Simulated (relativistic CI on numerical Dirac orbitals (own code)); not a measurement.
The 80-electron sequence from Hg to Es19+

Method of calculation: Dirac-Coulomb-Breit CI, KLI orbitals optimised for each configuration, QED by a radiative potential, unscaled Slater integrals (own radial code, finite nucleus).

Configuration list (outside the closed core [Xe] 4f14 5d10): 6s², 6s5f, 6s6p, 6p², 5f², 6s6d, 5f6p. Levels of other configurations are missing.

Energies above each ion's lowest level, in eV. Levels are followed by their leading LS label, which can pass from one level to another where the coupling changes.

| Ion | 6s² ¹S0 | 6s6p ³P°0 | 6s6p ³P°1 | 6s6p ³P°2 | 6s5f ³F°4 |
| --- | --- | --- | --- | --- | --- |
| Hg | 0 | 3.6623 | 3.9373 | 4.4781 | 8.0485 |
| Tl+ | 0 | 5.2171 | 5.6687 | 6.763 | 15.44 |
| Pb2+ | 0 | 6.6137 | 7.2315 | 8.9408 | 22.352 |
| Bi3+ | 0 | 7.9442 | 8.7217 | 11.122 | 28.106 |
| Po4+ | 0 | 9.238 | 10.17 | 13.344 | 32.297 |
| At5+ | 0 | 10.508 | 11.59 | 15.626 | 35.133 |
| Rn6+ | 0 | 11.758 | 12.987 | 17.979 | 36.962 |
| Fr7+ | 0 | 13 | 14.371 | 20.418 | 38.039 |
| Ra8+ | 0 | 14.235 | 15.747 | 22.952 | 38.522 |
| Ac9+ | 0 | 15.47 | 17.118 | 25.593 | 38.521 |
| Th10+ | 0 | 16.702 | 18.485 | 28.344 | 38.103 |
| Pa11+ | 0 | 17.941 | 19.856 | 31.223 | 37.332 |
| Cm16+ | 0 | 24.212 | 26.762 | 47.754 | 29.376 |
| Bk17+ | 0 | 25.492 | 28.165 | 51.555 | 27.156 |
| Cf18+ | 0 | 26.782 | 29.576 | 55.542 | 24.776 |
| Es19+ | 0 | 28.084 | 30.999 | 59.728 | 22.258 |

The lowest level keeps the configuration 6s² and J = 0 throughout.

Between Z = 96 and 99 the energy of 6s6p ³P°0 follows a local power law Z^4.8. For orientation: electrostatic splittings inside a shell grow about linearly with the screened charge, excitations that change n as its square, and fine structure as its fourth power; written in Z itself the exponents are larger, since the screened charge grows faster in proportion.

The members near neutrality are the least accurate: they can be off by several eV, miss lower levels of configurations outside the list, or start from a wrong lowest level.

Run times: 16 timed runs behind this took 0.45 to 0.68 s of wall time each (median 0.48 s), on one thread (processor not recorded).
